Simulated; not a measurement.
Neutral barium, 56 electrons, occupied as [Xe] 6s2. All-electron calculation, Dirac Kohn-Sham, PBE, spin-unpolarised, spherical densities, finite nucleus; Fermi nuclear charge, rms radius 4.8378 fm. Program: a radial shooting solver on a logarithmic mesh with Libxc functionals.

Radial electron density D(r) = 4 pi r^2 rho(r):

r (bohr)  D(r) (e/bohr)
0.004236          23.66
0.004931          28.89
0.00574           34.83
0.006736          41.74
0.007842          48.71
0.00913           55.74
0.01071           62.71
0.01247           68.33
0.01464           72.55
0.01704           74.45
0.01984           74.12
0.02328           71.72
0.0271            68.46
0.03155           65.76
0.03702           65.38
0.0431            68.69
0.05018           75.65
0.05888           85.09
0.06855           92.72
0.08044           95.48
0.09365           91.28
0.109             82.16
0.1279            72.65
0.1489            69.25
0.1734            73.05
0.2035            79.97
0.2369            81.09
0.278             70.87
0.3236            53.15
0.3767            36.54
0.4421            28.45
0.5147            29.63
0.5992            32.78
0.7031            31.41
0.8186            24.89
0.9529            17.01
1.118             11.08
1.302             8.401
1.528             7.139
1.779             5.926
2.07              4.313
2.43              2.639
2.829             1.522
3.293            0.9407
3.864            0.6936
4.499            0.5715
5.237            0.4355
6.146            0.2707
7.155            0.1395
8.396           0.05516
9.775           0.01787
11.38          0.004381
13.35         0.0007104

D(r) has 4 maxima, at r = 0.0180, 0.0792, 0.224, 0.629 bohr, and minima at 0.0350, 0.148, 0.460 bohr, inside which lie 2.03, 11.19, 28.93 electrons.

The run behind this took 0.17 s on one thread (processor not recorded).
